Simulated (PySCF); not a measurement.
# Predicted spectroscopic data

[PySCF 2.14.0 with density-fitted response routines: J: B3LYP/pcJ-1 (spin–dipole term left out of most H,H and C,H couplings); geometry: PBE0-D3(BJ)/def2-SVP; PBE0/pcSseg-1 with gauge-including orbitals; single conformer; no relativistic terms; fast rotation and ring inversion assumed for equivalent nuclei; gas phase]

δ = σ(ref) − σ, references computed at the same level: ¹H and ¹³C against TMS. Multiplet labels drop J under 1 Hz and among equivalent protons, and merge close values. Unscaled 3J(H,H) run several per cent high. Where no couplings were computed, multiplicities follow the n + 1 count of equivalent neighbours, and m marks all less simple cases (inequivalent or close neighbours, rings, F or P nearby). Couplings to H on boron are left out. Carbons bonded to boron are broad in practice. Shifts are as computed. Against solution values, carbons near 30 ppm lie about +2 ppm off and those near 130 ppm about +5 ppm. Of 1313 compounds with measured shifts, 239 miss one by over three times the rms of a fit or turn the order of signals round; such compounds aren't used in these exercises.

**1.** `InChI=1S/CH5B3O4/c1-5-4-7-2-6-3-8-4/h2-3H,1H3`. ¹H NMR (500 MHz, computed): δ 4.53 (br, 2H), 3.90 (s, 3H). ¹³C{¹H} NMR (computed): δ 52.3 (CH3).

**2.** `C1C[C@H]2CCC[C@@H](C1)C2`, C9H16. ¹H NMR (500 MHz, computed): δ 1.64 (m, 2H), 1.49 (m, 4H), 1.43 (m, 2H), 1.25 (m, 2H), 1.23 (m, 2H), 1.15 (m, 4H). ¹³C{¹H} NMR (computed): δ 32.1, 29.5, 27.1, 19.2.

Wall times: PBE0/pcSseg-1 NMR shielding (2 runs, 13 to 25 atoms), 21 to 51 s each; B3LYP/pcJ-1 indirect spin-spin coupling (13 atoms), 50 s. They ran on one thread of Arm Neoverse V1 (where recorded). This isn't a like-for-like benchmark. Some hosts were shared with other jobs.
